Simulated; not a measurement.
Values are calculated unless marked as measured or tabulated.
Species: Ca IV. Configuration: [Ne] 3s2 3p4.5 3d0.5 (fractional occupations, a model configuration).

Level of theory: scalar-relativistic Kohn-Sham, SCAN, spin-polarised, spherical densities, finite nucleus; open shells are filled with parallel spins first; meta-GGA in the generalised Kohn-Sham scheme; Fermi nuclear charge, rms radius 3.4776 fm (a radial shooting solver on a logarithmic mesh with Libxc functionals).

Energy parts (eV):
total: -18437.239
kinetic: 18565.336
electron-nucleus: -43196.862
Hartree: 7154.639
exchange-correlation: -960.353

Orbitals (lengths in bohr, moments of r in powers of bohr; <r^-3> diverges for s and p1/2; r(90%) holds 90 % of the orbital's charge):
[
 {"orbital": "1s up", "occ.": "1", "eigenvalue (eV)": "-4006.554", "<r^2>": "0.007949", "r(90%)": "0.137", "<r>": "0.07687", "<r^-3>": "-"},
 {"orbital": "1s down", "occ.": "1", "eigenvalue (eV)": "-4005.894", "<r^2>": "0.007947", "r(90%)": "0.137", "<r>": "0.07686", "<r^-3>": "-"},
 {"orbital": "2s up", "occ.": "1", "eigenvalue (eV)": "-458.1830", "<r^2>": "0.1558", "r(90%)": "0.564", "<r>": "0.3627", "<r^-3>": "-"},
 {"orbital": "2s down", "occ.": "1", "eigenvalue (eV)": "-457.6335", "<r^2>": "0.1556", "r(90%)": "0.564", "<r>": "0.3625", "<r^-3>": "-"},
 {"orbital": "2p up", "occ.": "3", "eigenvalue (eV)": "-376.5562", "<r^2>": "0.1321", "r(90%)": "0.538", "<r>": "0.3267", "<r^-3>": "188.2"},
 {"orbital": "2p down", "occ.": "3", "eigenvalue (eV)": "-375.7011", "<r^2>": "0.1319", "r(90%)": "0.538", "<r>": "0.3266", "<r^-3>": "188.1"},
 {"orbital": "3s up", "occ.": "1", "eigenvalue (eV)": "-83.2124", "<r^2>": "1.437", "r(90%)": "1.66", "<r>": "1.120", "<r^-3>": "-"},
 {"orbital": "3s down", "occ.": "1", "eigenvalue (eV)": "-79.5353", "<r^2>": "1.462", "r(90%)": "1.68", "<r>": "1.129", "<r^-3>": "-"},
 {"orbital": "3p up", "occ.": "3", "eigenvalue (eV)": "-62.4551", "<r^2>": "1.667", "r(90%)": "1.82", "<r>": "1.197", "<r^-3>": "21.70"},
 {"orbital": "3p down", "occ.": "1.5", "eigenvalue (eV)": "-58.9242", "<r^2>": "1.705", "r(90%)": "1.84", "<r>": "1.210", "<r^-3>": "21.30"},
 {"orbital": "3d up", "occ.": "0.5", "eigenvalue (eV)": "-31.8781", "<r^2>": "2.426", "r(90%)": "2.29", "<r>": "1.414", "<r^-3>": "1.669"}
]

The highest occupied level is 3d up at -31.878 eV. The spin density at the nucleus is 0.2861 e/bohr^3 (1s -0.5591, 2s 0.2740, 3s 0.5712). The electron density at the nucleus is 6186 e/bohr^3 (large components only). The density falls to 0.001 e/bohr^3 at r = 2.86 bohr.

Empty levels of this run are not shown, since the potential may be unsettled where no density lies.

The run behind this took 0.18 s of wall time on one thread (processor not recorded).
